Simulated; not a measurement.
A nudged elastic band was laid between two geometries of C2H9BGe (13 atoms, charge 0, multiplicity 1).

These are results of RKS B3LYP-D4/def2-SVP, not measurements.

```
movable images  : 7
climbing image  : yes
spring          : 5.0 eV/Å²
optimiser       : quadratic models (default)
start path      : IDPP
force threshold : 0.05 eV/Å
iteration limit : 60
end points      : relaxed
```

First end point:

```xyz
13
Properties=species:S:1:pos:R:3
C -1.117 1.872 -0.858
B -0.960 0.655 0.101
Ge 0.858 -0.201 0.626
C 0.882 -2.136 0.198
H -0.265 2.085 -1.521
H -1.194 2.736 -0.157
H -2.060 1.881 -1.429
H -1.952 0.197 0.627
H 1.097 -0.061 2.154
H 2.070 0.467 -0.077
H 1.836 -2.584 0.515
H 0.061 -2.650 0.721
H 0.764 -2.295 -0.884
```

Last end point:

```xyz
13
Properties=species:S:1:pos:R:3
C -1.348 1.898 -0.483
B -0.929 0.612 0.291
Ge 0.986 -0.193 0.282
C 0.967 -2.154 0.009
H -0.693 2.202 -1.313
H -1.271 2.697 0.290
H -2.403 1.909 -0.803
H -1.746 0.070 1.005
H 1.658 0.078 1.657
H 1.909 0.445 -0.791
H 0.352 -2.638 0.782
H 0.548 -2.403 -0.978
H 1.989 -2.559 0.066
```

Q: What changes between the two ends?

A: No bond is made or broken. The dihedral B2–Ge3–C4–H11 goes from -178 to -57°.

Q: What energy profile does the band end with?

A: The forces met the threshold. The highest image is number 4 of 0 to 8, 0.048 eV above the ends, which have the same energy within 2 meV. A vibrational analysis at the climbing image gives one clearly imaginary mode, 139i cm⁻¹: a first-order saddle point.

| image | path coordinate (Å) | energy (eV) | dihedral B2–Ge3–C4–H11 (°) |
| --- | --- | --- | --- |
| 0 | 0.00 | 0.000 | -178 |
| 1 | 0.44 | 0.006 | -163 |
| 2 | 0.89 | 0.023 | -148 |
| 3 | 1.33 | 0.040 | -133 |
| 4 | 1.77 | 0.048 | -117 |
| 5 | 2.22 | 0.040 | -102 |
| 6 | 2.66 | 0.023 | -87 |
| 7 | 3.10 | 0.006 | -72 |
| 8 | 3.54 | -0.001 | -57 |

Q: What is the geometry of the highest image?

A: 
```xyz
13
Properties=species:S:1:pos:R:3
C -1.334 1.878 -0.529
B -0.930 0.625 0.303
Ge 0.981 -0.188 0.353
C 0.959 -2.145 -0.005
H -0.664 2.148 -1.360
H -1.266 2.706 0.213
H -2.383 1.880 -0.867
H -1.762 0.108 1.017
H 1.597 0.035 1.761
H 1.948 0.492 -0.652
H 1.334 -2.697 0.870
H -0.060 -2.496 -0.223
H 1.601 -2.380 -0.867
```

Q: What are the harmonic wavenumbers there?

A: 139i, 14, 98, 152, 218, 396, 509, 551, 572, 614, 679, 829, 836, 840, 849, 891, 1028, 1127, 1254, 1299, 1397, 1443, 1445, 1448, 2071, 2080, 2568, 2967, 3045, 3065, 3123, 3140, 3147 cm⁻¹.

The run took 110 s on 2 threads of Arm Neoverse V1 (shared host), peak memory 0.29 GiB.
